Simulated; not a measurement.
Species: SeCl, net charge 1, singlet state. SMILES: Cl[Se+]
Coordinates optimised at B3LYP-D3(BJ)/def2-TZVP:
```xyz
2

Se     0.0000     0.0000    -0.6808
Cl     0.0000     0.0000     1.3615
```
Charge +1, spin multiplicity 1. This singlet, run as a restricted closed shell, is an excited state: with two electrons in the π* pair, as in O2, the cation has a triplet ground state.

Property: vertical electron affinity (to the doublet state of charge +0; a negative value means that the extra electron is unbound and the number depends on the basis; each state is the SCF solution reached for its spin; for the singlet the Hartree-Fock reference is unstable and T1 is 0.028), in eV. Conventions: valence correlation only, UHF/UKS for unpaired electrons, spin-orbit terms neglected. Frozen are the shells of the preceding noble gas and the d and f shells that filled before the atom's block. Non-relativistic. CBS(X,Y): correlation extrapolated as X^-3; Hartree-Fock from the larger set.

| level | program | vertical electron affinity (eV) |
|---|---|---|
| HF/def2-TZVPPD | unnamed code | 10.30 |
| B3LYP/def2-TZVPD | unnamed code | 10.36 |
| BHLYP/def2-TZVPD | unnamed code | 10.51 |
| CAM-B3LYP/def2-TZVPD | unnamed code | 10.50 |

Task: Estimate the value at CCSD(T)/CBS(def2-TZVPPD,def2-QZVPPD) as computed with an electronic-structure code.

Result: 10.28 eV, so CAM-B3LYP/def2-TZVPD differs from it by 0.22 eV.
